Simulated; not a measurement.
The numbers below are computed, except where a source is named.
Correlation energies from several functionals, in hartree. Species: Gd3+ [Xe] 4f7; Lr+ [Rn] 5f14 7s2; C2+ [He] 2s2; Pb3+ [Xe] 4f14 5d10 6s1; Mg2+ [Ne]. Code: a radial shooting solver on a logarithmic mesh with Libxc functionals. Model: non-relativistic Kohn-Sham, PBE, spin-polarised, spherical densities, point nucleus. Every spin shell is full or empty, so the densities are truly spherical. Functionals are evaluated on that one density, not self-consistently.

[
 {"functional": "PW92", "Gd3+": "-6.1721", "Lr+": "-11.049", "C2+": "-0.27400", "Pb3+": "-8.4093", "Mg2+": "-0.81757"},
 {"functional": "PBE", "Gd3+": "-3.5197", "Lr+": "-6.6561", "C2+": "-0.095957", "Pb3+": "-4.9501", "Mg2+": "-0.37381"},
 {"functional": "PBEsol", "Gd3+": "-3.9622", "Lr+": "-7.4078", "C2+": "-0.11808", "Pb3+": "-5.5344", "Mg2+": "-0.44008"},
 {"functional": "LYP", "Gd3+": "-3.2249", "Lr+": "-5.6814", "C2+": "-0.11461", "Pb3+": "-4.3572", "Mg2+": "-0.41156"},
 {"functional": "PW91", "Gd3+": "-3.7955", "Lr+": "-7.1183", "C2+": "-0.10874", "Pb3+": "-5.3119", "Mg2+": "-0.41169"},
 {"functional": "AM05", "Gd3+": "-5.7852", "Lr+": "-10.468", "C2+": "-0.24033", "Pb3+": "-7.9326", "Mg2+": "-0.73706"},
 {"functional": "OP (B88)", "Gd3+": "-3.1521", "Lr+": "-5.5963", "C2+": "-0.12166", "Pb3+": "-4.2827", "Mg2+": "-0.41217"},
 {"functional": "revTPSS", "Gd3+": "-3.5544", "Lr+": "-6.7017", "C2+": "-0.10271", "Pb3+": "-4.9845", "Mg2+": "-0.38676"},
 {"functional": "r2SCAN", "Gd3+": "-3.5618", "Lr+": "-6.7351", "C2+": "-0.096550", "Pb3+": "-4.9813", "Mg2+": "-0.36766"},
 {"functional": "B95", "Gd3+": "-4.3615", "Lr+": "-8.3367", "C2+": "-0.11658", "Pb3+": "-6.1610", "Mg2+": "-0.43463"},
 {"functional": "Tao-Mo", "Gd3+": "-3.4251", "Lr+": "-6.5381", "C2+": "-0.074511", "Pb3+": "-4.8420", "Mg2+": "-0.33765"}
]

Run times: 5 timed runs behind this took 0.12 to 0.5 s of wall time each (median 0.37 s), on one thread (processor not recorded).
